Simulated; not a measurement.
C₄H₁₄CuO₂S₂⁻, that is trans-Cu(OH)2(SMe2)2 with one electron more. Total charge -1; triplet. Geometry PBE-D4/def2-SVP, that of the neutral doublet; atoms count from 1.

Cartesian coordinates in Å:
```
Cu -0.090 0.047 0.038
O 0.329 -0.405 1.801
H 0.013 -1.298 2.025
S -1.200 -2.138 -0.456
C -0.383 -2.344 -2.071
C -2.752 -1.358 -1.003
H -0.291 -1.322 -2.502
H -0.970 -3.033 -2.709
H 0.615 -2.781 -1.875
H -2.469 -0.426 -1.539
H -3.326 -2.061 -1.639
H -3.334 -1.124 -0.091
O -0.633 0.564 -1.672
H -0.239 1.417 -1.929
S 1.354 2.057 0.391
C 2.751 1.104 1.068
C 0.528 2.523 1.946
H 2.300 0.271 1.651
H 3.398 1.762 1.680
H 3.327 0.718 0.205
H 0.275 1.574 2.469
H 1.189 3.179 2.545
H -0.391 3.074 1.670
```

The highest occupied level of the charge -1 triplet lies above zero (up to 2.52 eV). By energy differences it is unbound by 1.42 eV (vertical, against the charge 0 doublet, at PBE0-D4/def2-TZVP) and held by the finite basis. At PBE0-D4/def2-TZVP a singlet of charge -1 lies 2.10 eV below the triplet at the same geometry.

Problem. Estimate the Mulliken populations from the PBE0/def2-TZVP orbitals of the program.

Solution. 
```json
{"atom": "Cu1", "charge (e)": "-0.97", "spin (α − β)": "2.00", "d electrons": "9.22"}
{"atom": "O2", "charge (e)": "-0.70", "spin (α − β)": "0.08", "d electrons": "–"}
{"atom": "H3", "charge (e)": "0.32", "spin (α − β)": "-0.02", "d electrons": "–"}
{"atom": "S4", "charge (e)": "0.02", "spin (α − β)": "0.09", "d electrons": "–"}
{"atom": "C5", "charge (e)": "-0.12", "spin (α − β)": "-0.22", "d electrons": "–"}
{"atom": "C6", "charge (e)": "-0.13", "spin (α − β)": "-0.21", "d electrons": "–"}
{"atom": "H7", "charge (e)": "0.18", "spin (α − β)": "0.01", "d electrons": "–"}
{"atom": "H8", "charge (e)": "0.07", "spin (α − β)": "0.03", "d electrons": "–"}
{"atom": "H9", "charge (e)": "0.03", "spin (α − β)": "0.11", "d electrons": "–"}
{"atom": "H10", "charge (e)": "0.19", "spin (α − β)": "0.01", "d electrons": "–"}
{"atom": "H11", "charge (e)": "0.09", "spin (α − β)": "0.02", "d electrons": "–"}
{"atom": "H12", "charge (e)": "0.04", "spin (α − β)": "0.10", "d electrons": "–"}
{"atom": "O13", "charge (e)": "-0.70", "spin (α − β)": "0.08", "d electrons": "–"}
{"atom": "H14", "charge (e)": "0.32", "spin (α − β)": "-0.02", "d electrons": "–"}
{"atom": "S15", "charge (e)": "0.02", "spin (α − β)": "0.09", "d electrons": "–"}
{"atom": "C16", "charge (e)": "-0.12", "spin (α − β)": "-0.22", "d electrons": "–"}
{"atom": "C17", "charge (e)": "-0.13", "spin (α − β)": "-0.21", "d electrons": "–"}
{"atom": "H18", "charge (e)": "0.18", "spin (α − β)": "0.01", "d electrons": "–"}
{"atom": "H19", "charge (e)": "0.07", "spin (α − β)": "0.03", "d electrons": "–"}
{"atom": "H20", "charge (e)": "0.03", "spin (α − β)": "0.11", "d electrons": "–"}
{"atom": "H21", "charge (e)": "0.19", "spin (α − β)": "0.01", "d electrons": "–"}
{"atom": "H22", "charge (e)": "0.09", "spin (α − β)": "0.02", "d electrons": "–"}
{"atom": "H23", "charge (e)": "0.04", "spin (α − β)": "0.10", "d electrons": "–"}
```
Mulliken values depend strongly on the basis.

Problem. Where does the spin sit?

Solution. Summed by element: Cu 2.00, O 0.17, H 0.53, S 0.17, C -0.87, of 2 unpaired in all. Largest on single atoms: Cu1 2.00, C16 -0.22, C5 -0.22.

Problem. And the Mayer bond orders between heavy atoms (over 0.3)?

Solution. Cu1–O2 0.63 (1.87 Å); Cu1–O13 0.63 (1.87 Å); S4–C5 1.03 (1.82 Å); S4–C6 1.03 (1.82 Å); S15–C16 1.03 (1.82 Å); S15–C17 1.03 (1.82 Å).
